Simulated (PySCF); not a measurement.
Someone meant to run PBE/def2-SVP in PySCF on H2CdClN, singlet, geometry from GFN2-xTB (such geometries of metal compounds can be far from the true shape) (core potentials on Cd).

Here is a job for PySCF.
```python
from pyscf import gto, scf, dft

mol = gto.M(
    atom='''
Cd    0.077745   -0.373955   -0.117295
Cl   -0.324531    1.816029   -0.576856
N     0.240550   -1.308470    1.683786
H     0.789509   -2.164292    1.657192
H    -0.688085   -1.599078    1.993040
''',
    basis='def2-svp',
    ecp={'Cd': 'def2-svp'},
    charge=0,
    spin=0,
    verbose=4,
)

mf = dft.RKS(mol)
mf.xc = ',pbe'
mf.kernel()
```

It wrote (shortened):

```
PySCF version 2.14.0

[INPUT] verbose = 4
[INPUT] num. atoms = 5
[INPUT] num. electrons = 46
[INPUT] charge = 0
[INPUT] spin (= nelec alpha-beta = 2S) = 0
[INPUT] symmetry False subgroup None
[INPUT] Mole.unit = angstrom
[INPUT] Symbol           X                Y                Z      unit          X                Y                Z       unit  Magmom
[INPUT]  1 Cd     0.077745000000  -0.373955000000  -0.117295000000 AA    0.146916757554  -0.706672532912  -0.221655425781 Bohr   0.0
[INPUT]  2 Cl    -0.324531000000   1.816029000000  -0.576856000000 AA   -0.613274708931   3.431797444268  -1.090099853312 Bohr   0.0
[INPUT]  3 N      0.240550000000  -1.308470000000   1.683786000000 AA    0.454573619264  -2.472649942210   3.181894392377 Bohr   0.0
[INPUT]  4 H      0.789509000000  -2.164292000000   1.657192000000 AA    1.491955782879  -4.089919133587   3.131639015820 Bohr   0.0
[INPUT]  5 H     -0.688085000000  -1.599078000000   1.993040000000 AA   -1.300292200421  -3.021819471817   3.766299755303 Bohr   0.0

nuclear repulsion = 151.474466046233
number of shells = 31
number of NR pGTOs = 131
number of NR cGTOs = 73
basis = def2-svp
ecp = {'Cd': 'def2-svp'}

******** <class 'pyscf.dft.rks.RKS'> ********
method = RKS
initial guess = minao
damping factor = 0
level_shift factor = 0
DIIS = <class 'pyscf.scf.diis.CDIIS'>
diis_start_cycle = 1
diis_space = 8
diis_damp = 0
SCF conv_tol = 1e-09
SCF conv_tol_grad = None
SCF max_cycles = 50
direct_scf = True
direct_scf_tol = 1e-13
XC library pyscf.dft.libxc version 7.1.2
    S. Lehtola, C. Steigemann, M. J. T. Oliveira, and M. A. L. Marques,  SoftwareX 7, 1–5 (2018)
XC functionals = ,pbe
    J. P. Perdew, K. Burke, and M. Ernzerhof,  Phys. Rev. Lett. 77, 3865 (1996)
    J. P. Perdew, K. Burke, and M. Ernzerhof,  Phys. Rev. Lett. 78, 1396 (1997)
radial grids:
    Treutler-Ahlrichs [JCP 102, 346 (1995); DOI:10.1063/1.469408] (M4) radial grids

becke partition: Becke, JCP 88, 2547 (1988); DOI:10.1063/1.454033
pruning grids: <function nwchem_prune>
grids dens level: 3
symmetrized grids: False
atomic radii adjust function: <function treutler_atomic_radii_adjust>
small_rho_cutoff = 0
Set gradient conv threshold to 3.16228e-05
Initial guess from minao.
tot grids = 74792
init E= -622.066366464199
  HOMO = -0.187910347522051  LUMO = -0.165413755156023  gap/eV = 0.61216
cycle= 1 E= -632.087132133667  delta_E=  -10  |g|= 3.37  |ddm|= 5.82
  HOMO = 0.168465891803733  LUMO = 0.177476004939848  gap/eV = 0.24518
cycle= 2 E= -597.812903632128  delta_E= 34.3  |g|= 8.68  |ddm|= 14.8
  HOMO = -0.165882895785843  LUMO = 0.0172851808107524  gap/eV = 4.98426
cycle= 3 E= -634.315413664751  delta_E= -36.5  |g|= 2.03  |ddm|= 13.9
  HOMO = 0.176590390267721  LUMO = 0.1789947828975  gap/eV = 0.06543
cycle= 4 E= -628.533889974992  delta_E= 5.78  |g|=  5.5  |ddm|= 8.17
  HOMO = 0.0116380460948678  LUMO = 0.0914923973416382  gap/eV = 2.17295
cycle= 5 E= -635.331744723938  delta_E= -6.8  |g|= 0.359  |ddm|= 7.38
  HOMO = 0.05639257169405  LUMO = 0.107470424283608  gap/eV = 1.38990
cycle= 6 E= -635.271882256424  delta_E= 0.0599  |g|= 0.532  |ddm|=  1.1
  HOMO = 0.0451896003279823  LUMO = 0.102833252525756  gap/eV = 1.56856
cycle= 7 E= -635.339137371514  delta_E= -0.0673  |g|= 0.278  |ddm|= 0.693
  HOMO = 0.0335306742244229  LUMO = 0.0978672449951357  gap/eV = 1.75069
cycle= 8 E= -635.352043522968  delta_E= -0.0129  |g|= 0.14  |ddm|= 0.287
  HOMO = 0.0275276738262059  LUMO = 0.0909014259864738  gap/eV = 1.72449
cycle= 9 E= -635.355508688022  delta_E= -0.00347  |g|= 0.0519  |ddm|= 0.182
  HOMO = 0.0251860330411592  LUMO = 0.0907776158783684  gap/eV = 1.78484
cycle= 10 E= -635.356117457623  delta_E= -0.000609  |g|= 0.0259  |ddm|= 0.0969
  HOMO = 0.0249876648511362  LUMO = 0.0905913895855044  gap/eV = 1.78517
cycle= 11 E= -635.356270866701  delta_E= -0.000153  |g|= 0.00246  |ddm|= 0.0304
  HOMO = 0.0251309839638026  LUMO = 0.0906672784474571  gap/eV = 1.78333
cycle= 12 E= -635.356272674668  delta_E= -1.81e-06  |g|= 0.00118  |ddm|= 0.00563
  HOMO = 0.0251521934122854  LUMO = 0.0906872382553842  gap/eV = 1.78330
cycle= 13 E= -635.356273009242  delta_E= -3.35e-07  |g|= 0.000158  |ddm|= 0.0016
  HOMO = 0.0251461069618433  LUMO = 0.0906856539789039  gap/eV = 1.78342
cycle= 14 E= -635.356273016927  delta_E= -7.68e-09  |g|= 4.98e-05  |ddm|= 0.000366
  HOMO = 0.0251464185141577  LUMO = 0.0906855690947562  gap/eV = 1.78341
cycle= 15 E= -635.356273017793  delta_E= -8.66e-10  |g|= 1e-05  |ddm|= 9.57e-05
  HOMO = 0.0251473110556636  LUMO = 0.0906854276957734  gap/eV = 1.78338
Extra cycle  E= -635.356273017415  delta_E= 3.78e-10  |g|= 3.64e-05  |ddm|= 6.85e-05
converged SCF energy = -635.356273017415
```

Problem. Find the mistake and give the fix.

Solution. A comma was put ahead of the name, which keeps the correlation part alone. The run ends without an error, but with the wrong result: -635.35627 Eh against -683.46230 Eh for the correct input (48.11 Eh). Signs: functional in use ,pbe in place of pbe. Mend: 'pbe'.
```diff
 mf = dft.RKS(mol)
-mf.xc = ',pbe'
+mf.xc = 'pbe'
 mf.kernel()
```
